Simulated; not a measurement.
Results of a calculation; reference values are marked as such.
Task: All-electron atom: the rutherfordium ion Rf+ in [Rn] 5f14 7s2 6d(up 0.5, down 0.5) (fractional occupations, a model configuration). Code: a radial shooting solver on a logarithmic mesh with Libxc functionals. Model: scalar-relativistic Kohn-Sham, SCAN, spin-polarised, spherical densities, finite nucleus; meta-GGA in the generalised Kohn-Sham scheme; Fermi nuclear charge, rms radius 5.95 fm (estimated from 0.836 A^(1/3) + 0.57 fm). Some entries of the table are withheld. Estimate them.

orbital,occ.,eigenvalue (hartree),<r^2> (bohr^2),<1/r> (bohr^-1)
1s,2,-5799.433,0.0001811,156.3
2s,2,-1141.447,0.002658,36.96
2p,6,-899.2708,0.002576,28.36
3s,2,-300.0119,0.01711,13.41
3p,6,-234.3927,0.01948,11.05
3d,10,-187.9302,0.01647,10.07
4s,2,-82.33611,0.07709,5.870
4p,6,-60.97867,0.09365,4.970
4d,10,-43.18568,0.1012,4.469
4f,14,-25.71452,0.09414,(1)
5s,2,-19.75986,0.3094,(2)
5p,6,-12.85768,0.4027,2.300
5d,10,-6.62590,0.5345,1.946
6s,2,-3.12468,1.478,1.161
6p,6,-1.54671,2.425,0.8782
5f,14,(3),1.063,1.410
7s,2,-0.46555,10.10,0.4220
6d,1,-0.35559,6.736,0.5323

Result: 
(1) 4f <1/r> (bohr^-1): 4.122
(2) 5s <1/r> (bohr^-1): 2.731
(3) 5f eigenvalue (hartree): -0.95744

Time and hardware: the calculation behind this needed 0.29 s on one thread (processor not recorded).
